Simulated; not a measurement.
Results of a calculation; reference values are marked as such.
Task: Numerical settings for the neptunium ion Np+, [Rn] 5f4 6d1 7s1. Level of theory: Dirac Kohn-Sham, PBE, spin-unpolarised, spherical densities, finite nucleus; open shells fill j = l - 1/2 first; Fermi nuclear charge, rms radius 5.7436 fm (a radial shooting solver on a logarithmic mesh with Libxc functionals). The defaults (mesh step 0.008 in ln r, mesh end at 40 bohr or more with all orbitals vanishing there, Anderson mixing 0.5 over 9 steps, residual threshold near 1e-9 with the energy settled to 1e-9 hartree or 1e-11 of itself, here a cap of 78 iterations) give E = -28859.843 hartree and 6d3/2 at -8.142 eV in 15 iterations. Run on one thread of a shared host, so times are rough (Arm Neoverse V2): 0.2 s of CPU time, 0.2 s wall, 15 iterations on 2398 mesh points. One setting is changed at a time: mesh step in ln r 0.02; mesh step in ln r 0.05; mesh step in ln r 0.2; residual threshold 0.01; residual threshold 0.001; mixing 0.01; linear mixing, mixing 0.5; linear mixing, mixing 0.2; mixing history 20; iteration cap 5. Which runs fail to converge, and which converge to a wrong energy?

Result: Not converged within the cap: mesh step in ln r 0.2; linear mixing, mixing 0.2; iteration cap 5. No run marked as converged misses the energy by more than 1 mhartree.
